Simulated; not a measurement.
Computed with an electronic-structure code on PBE0-D4/def2-TZVP structures; ΔE is electronic, products minus reactants. CBS: MP2 limit from def2 TZ/QZ plus the TZ coupled-cluster correction, frozen cores. This one scheme is used for every species. DFT in def2-TZVPP. HSE06 is defined as in plane-wave codes. def2 core potentials past Kr. For In outer-core shells are correlated without core-valence functions, which leaves a few kJ/mol of doubt a bond. Each species was taken in one conformer, which may not be the lowest.

Reaction (cleavage of the B–Si bond): `B[SiH2][InH2]` + `N=CO` → `BOC=N` + `[SiH3][InH2]`

| level | ΔE (kcal/mol) | difference from CCSD(T)/CBS |
| --- | --- | --- |
| revPBE-D4 | -19.4 | 5.4 |
| HSE06-D4 | -21.5 | 3.3 |
| ωB97X-V | -28.0 | -3.2 |
| BLYP | -26.2 | -1.4 |
| r2SCAN | -22.0 | 2.8 |
| BHLYP | -32.3 | -7.5 |
| MP2/def2-SVP | -29.9 | -5.1 |
| CCSD/def2-TZVPP | -28.2 | -3.4 |
| MP2/def2-QZVPP | -23.9 | 0.9 |
| CCSD/CBS(def2) | -27.2 | -2.4 |
| CCSD(T)/CBS | -24.8 | 0 |

Largest T1 diagnostic among the species: 0.015.

From PBE to PBE0 (25 % exact exchange), in def2-TZVPP and without D4, ΔE moves by −3.1 kcal/mol. Leaving LDA and LC-ωPBE aside and taking each functional with its dispersion term where it has one, the values, not all of them listed here, spread over 12.7 kcal/mol, from BHLYP-D4 to PBE-D4. LDA lies +2.7 kcal/mol from PBE without D4. The D4 term adds +0.9 kcal/mol with B3LYP and +0.5 kcal/mol with PBE0; it sums over pairs of atoms, weighted by their polarisabilities, and B3LYP, whose exchange is more repulsive, gets the larger term.

B3LYP here is the variant with VWN-RPA as its local correlation; programs differ in this.

CCSD(T)/CBS has its own doubt, a few kJ/mol and more with outer-core shells, so smaller differences from it don't rank the levels.

Wall times of runs on species here (6 to 9 atoms): revPBE-D4/def2-TZVPP single point (4 runs), 0.75 to 2.4 s each; PBE0-D4/def2-TZVPP single point (4 runs), 0.85 to 3.2 s each; LC-wPBE/def2-TZVPP single point (4 runs), 0.9 to 3 s each; MP2/def2-QZVPP single point (3 runs), 6.5 to 17 s each; CCSD(T)/def2-TZVPP single point (4 runs), 8 to 72 s each; CCSD(T)/def2-QZVPP single point, 9.2 min. They ran on 2 threads of Arm Neoverse V1 or Arm Neoverse V2 (where recorded). Some hosts were shared, so the times are rough. The program was a development build.
